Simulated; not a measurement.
Values are calculated unless marked as measured or tabulated.
Exchange energies: the exact (Fock) value of the Kohn-Sham orbitals and density-functional approximations, in hartree. Species: N4+ [He] 2s1; Zr4+ [Kr]; Mn+ [Ar] 3d5 4s1; Rb+ [Kr]. Level of theory: non-relativistic Kohn-Sham, PBE, spin-polarised, spherical densities, point nucleus (a radial shooting solver on a logarithmic mesh with Libxc functionals). Every spin shell is full or empty, so the densities are truly spherical. Functionals are evaluated on that one density, not self-consistently.

| functional | N4+ | Zr4+ | Mn+ | Rb+ |
|---|---|---|---|---|
| exact | -4.66478 | -109.439 | -50.7862 | -97.7161 |
| LDA | -4.0450 | -103.54 | -47.517 | -92.357 |
| PBEsol | -4.4039 | -106.71 | -49.372 | -95.261 |
| PW91 | -4.6188 | -109.40 | -50.859 | -97.722 |
| PW86 | -4.6846 | -109.35 | -51.016 | -97.718 |
| OPTX | -4.6572 | -110.48 | -51.102 | -98.592 |
| WC | -4.5101 | -108.37 | -50.252 | -96.770 |
| AM05 | -4.1808 | -104.00 | -47.857 | -92.782 |
| B86b | -4.6462 | -109.44 | -50.917 | -97.760 |
| TASK | -4.5902 | -106.86 | -49.440 | -95.375 |

Time and hardware: 4 timed runs behind this took 0.12 to 0.26 s of wall time each, on one thread (processor not recorded).
